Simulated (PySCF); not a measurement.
Delta-SCF ions had no search for a lower state. Excitations are Tamm–Dancoff values on a coarser integration grid. The basis has no diffuse functions, so Rydberg states are missing or too high.

H6O2Si3, SMILES `O[SiH]1[SiH2]O[SiH2]1` (H–O–Si–Si torsion 44°) (charge 0, multiplicity 1)

Level of theory: ωB97X-D3(BJ)/def2-TZVP // B3LYP-D3(BJ)/def2-TZVP run with PySCF.

| Quantity | Value |
|---|---|
| HOMO | -9.24 eV |
| dipole moment | 1.18 D |
| HOMO–LUMO gap | 10.07 eV |
| LUMO | 0.83 eV |
| S1 excitation (TDA) | 4.75 eV |
| S1 oscillator strength | 0.004 |
| brightest of the four lowest singlets (TDA) | 5.50 eV |
| T1 excitation (TDA) | 4.15 eV |
| S1–T1 gap (TDA) | 0.61 eV |
| vertical ionisation energy (Delta-SCF) | 9.07 eV |
| total energy | -1022.8405 Ha |
| cost | around 8 core-minutes (rough) |

```xyz
11

O     -1.9875    -1.5217     0.0920
Si    -0.7599    -0.6698    -0.6250
Si    -0.2348     1.5747    -0.0494
O      1.3238     1.0628     0.3086
Si     1.4515    -0.6101     0.2416
H     -2.0800    -1.4654     1.0465
H     -0.8855    -0.9595    -2.0708
H     -0.8949     2.1370     1.1569
H     -0.1987     2.6292    -1.0911
H      2.6025    -1.0001    -0.6078
H      1.6633    -1.1772     1.5984
```
Charge 0, spin multiplicity 1.
